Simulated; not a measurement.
Born–Oppenheimer molecular dynamics of C$_{2}$H$_{11}$BOSi (16 atoms, charge 0, multiplicity 1). It starts from a rough guess of a transition structure, not a stationary point.

Computed with an electronic-structure code, UKS B3LYP-D4/STO-3G.

```json
{
  "ensemble": "NVE (velocity Verlet)",
  "time step": "0.5 fs",
  "steps asked": "150",
  "starting velocities drawn for": "300 K",
  "seed": "631659"
}
```

First frame:

```xyz
16
Properties=species:S:1:pos:R:3
B -1.210 0.867 0.170
C -1.073 -0.947 0.534
C -0.157 -1.809 -0.335
H -1.362 1.065 -0.972
H -1.880 1.404 0.965
H -0.172 0.120 0.602
O 0.447 1.239 0.583
Si 1.767 1.566 -0.266
H -2.110 -1.159 0.273
H -0.963 -1.200 1.590
H 0.890 -1.682 -0.061
H -0.402 -2.865 -0.229
H -0.260 -1.542 -1.385
H 2.081 2.977 -0.042
H 2.802 0.672 0.270
H 1.604 1.295 -1.698
```

How far do the bonds stretch over the last three quarters of this one trajectory? (Pairs bonded in most of those frames.)


```tsv
bond	mean (Å)	spread (Å)	shortest	longest
B1–C2	1.604	0.060	1.48	1.70
B1–H4	1.183	0.018	1.15	1.21
B1–H5	1.191	0.033	1.12	1.27
B1–O7	1.662	0.044	1.56	1.72
C2–C3	1.559	0.071	1.44	1.66
C2–H9	1.105	0.011	1.07	1.13
C2–H10	1.107	0.022	1.07	1.14
C3–H11	1.106	0.014	1.08	1.13
C3–H12	1.105	0.021	1.07	1.14
C3–H13	1.103	0.013	1.08	1.13
H6–O7	1.066	0.108	0.89	1.24
O7–Si8	1.787	0.063	1.66	1.89
Si8–H14	1.448	0.015	1.43	1.47
Si8–H15	1.448	0.026	1.41	1.49
Si8–H16	1.445	0.007	1.43	1.46
```

Mean temperature of the second half: 983 K. The conserved energy stayed within 0.96 meV per atom of its start (net change -0.76 meV per atom), so the integration is sound. The system heated up, since it started high on the potential surface and ran downhill. A run of 0.075 ps of so small a system gives no equilibrium averages. The orbitals stay closed-shell, which can raise the energy where a bond breaks towards radicals; this wasn't checked here. Limits of this set-up: minimal basis.

Run time: 6.6 min on 1 thread of Intel(R) Xeon(R) 6975P-C (Granite Rapids), on a shared host, peak memory 0.17 GiB.
